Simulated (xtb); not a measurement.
xtb input:

```bash
xtb mol.xyz --gfn 2 --ohess tight --chrg 0 --uhf 1
```
mol.xyz:
```
8

I      1.87778160    -0.93921879     0.49627501
C     -0.00412839    -0.11655717     0.00394653
C     -1.23113485    -0.90729445     0.12112572
C     -2.37247804    -0.38398370    -0.15401437
Se    -2.12632939     1.48129668    -0.59375909
C     -0.31300623     1.15527403    -0.33458330
H     -3.41454615    -0.80260090    -0.18647168
H      0.44333046     1.94049786    -0.44683739
```

### Question
Predict the final energy.

### Answer
-16.43282 Eh (GFN2-xTB).
